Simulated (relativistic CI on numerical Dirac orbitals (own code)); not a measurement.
**Fm³³⁺: computed level list**

These numbers are calculated, not measured: Dirac-Coulomb-Breit CI, orbitals from a KLI potential per configuration, model QED (radiative potential, 1s self-energy scaled to tabulated hydrogen-like ionisation energies), unscaled Slater integrals (own radial code, finite nucleus).

CI space (outside the closed core [Kr] 4d10): 4f14 5s2 5p5, 4f14 5s 5p6, 4f14 5s2 5p4 5d, 4f14 5s 5p5 5d, 4f14 5s2 5p4 5f, 4f14 5s2 5p4 5g, 4f14 5s 5p5 5f, 4f13 5s2 5p6, 4f14 5p6 5d, 4f14 5s2 5p4 6s, 4f14 5s 5p4 5d2, 4f14 5s2 5p3 5d 5f, 4f14 5s 5p5 5g, 4f14 5s2 5p4 6p, 4f14 5p6 5f, 4f14 5p6 6s, 4f13 5s2 5p5 5d, 4f14 5s 5p4 5d 6s, 4f14 5s 5p5 6s, 4f14 5s2 5p3 5f 6s, 4f14 5s2 5p4 6d, 4f14 5p6 5g, 4f14 5s 5p5 6p, 4f14 5s 5p4 5d 5g, 4f14 5s2 5p3 5d2, 4f14 5s2 5p2 5d3, 4f14 5s 5p3 5d3, 4f14 5s2 5p2 5d2 5f, 4f14 5s2 5p2 5d2 5g, 4f14 5s 5p3 5d2 5f, 4f14 5s2 5p3 6s2, 4f14 5s2 5p2 5d 6s2, 4f14 5s 5p3 5d 6s2, 4f14 5s2 5p2 5f 6s2, 4f14 5s2 5p2 5g 6s2, 4f14 5s 5p3 5f 6s2. Double excitations out of closed p, d and f shells are left out; levels of such configurations are missing from the list, as are those of other unlisted configurations, and high levels can miss mixing partners. These lack a partner that the ground configuration has and come out too high: 4f14 5s2 5p4 6s, 4f14 5s 5p5 5g, 4f14 5s2 5p4 6p, 4f13 5s2 5p5 5d, 4f14 5s 5p5 6s.

The lowest level is 4f14 5s2 5p5 2P°_3/2, with 99 % of that term; Hund's rules for 4f14 5s2 5p5 give 2P° with J = 3/2, in agreement.

```csv
No.,Configuration,Term,J,E (cm⁻¹),%,Landé g,Lifetime (s)
1,4f14 5s2 5p5,2P°,3/2,0,99,1.331,
2,4f14 5s2 5p5,2P°,1/2,956859,99,0.661,5.45e-08
3,4f14 5s2 5p4 5d,4D,3/2,997364,35,1.181,2.31e-10
4,4f14 5s2 5p4 5d,4D,5/2,1014030,39,1.194,2.24e-10
5,4f14 5s2 5p4 5d,4P,1/2,1015901,48,1.670,2.68e-11
6,4f14 5s2 5p4 5d,2F,7/2,1026557,35,1.116,8.58e-03
7,4f14 5s2 5p4 5d,2D,3/2,1076031,64,0.846,4.09e-10
8,4f14 5s2 5p4 5d,2F,7/2,1170032,49,1.250,1.91e-05
9,4f14 5s2 5p4 5d,4F,9/2,1176053,68,1.260,2.63e-05
10,4f14 5s2 5p4 5d,2P,1/2,1196157,55,1.246,7.72e-12
11,4f14 5s2 5p4 5d,2D,5/2,1252713,54,1.213,3.78e-09
12,4f14 5s2 5p4 5d,2P,3/2,1285543,39,1.199,1.49e-12
13,4f14 5s2 5p4 5d,2D,5/2,1307723,55,1.172,1.01e-12
14,4f14 5s 5p6,2S,1/2,1680868,86,2.004,8.45e-13
15,4f14 5s2 5p4 5d,4D,1/2,1924533,80,0.186,4.41e-11
16,4f14 5s2 5p4 5d,4D,3/2,1953424,33,0.951,1.68e-10
17,4f14 5s2 5p4 5d,4F,5/2,1975232,49,0.989,1.45e-11
18,4f14 5s2 5p4 5d,2G,7/2,1982043,59,1.007,9.61e-08
19,4f14 5s2 5p3 5d2,4F°,3/2,2041518,29,0.880,3.46e-11
20,4f14 5s2 5p3 5d2,4D°,1/2,2059972,47,0.196,1.40e-11
21,4f14 5s2 5p3 5d2,4F°,5/2,2060034,25,0.991,2.73e-11
22,4f14 5s2 5p3 5d2,2G°,7/2,2067774,23,1.061,8.17e-11
23,4f14 5s2 5p4 5d,2D,5/2,2072345,49,1.141,3.34e-13
24,4f14 5s2 5p4 5d,2S,1/2,2073684,36,1.796,2.52e-13
25,4f14 5s2 5p4 5d,2P,3/2,2073936,45,1.248,3.64e-13
26,4f14 5s2 5p4 5d,4D,7/2,2110517,44,1.304,5.97e-08
27,4f14 5s2 5p3 5d2,2P°,3/2,2115038,19,1.420,3.52e-11
28,4f14 5s2 5p4 5d,2P,3/2,2134182,49,1.278,3.51e-11
29,4f14 5s2 5p4 5d,2F,5/2,2145065,47,1.132,2.58e-08
30,4f14 5s2 5p4 5d,2G,9/2,2145696,67,1.179,9.50e-08
```

Energies count from the lowest computed level; ° marks odd parity; lifetimes are radiative, by E1, M1, E2, M2, E3 decay to levels of this space only.

The mean weight of the leading LS term, summed over parents, in these 30 levels is 51 %, and that of the leading jj configuration (from the same eigenvectors) 96 %, so jj coupling describes them better and the LS labels are nominal.

At this charge energies of transitions that change n are usually good to better than 1 %, and those within a shell (Δn = 0) to a few per cent.

LS names give the leading component of a level, which can be under half, so a name can repeat, a term be missing and a line seem to break the LS rules.

The run behind this took 29 s of wall time on one thread of Arm Neoverse N1. The host was shared, so the time is rough.
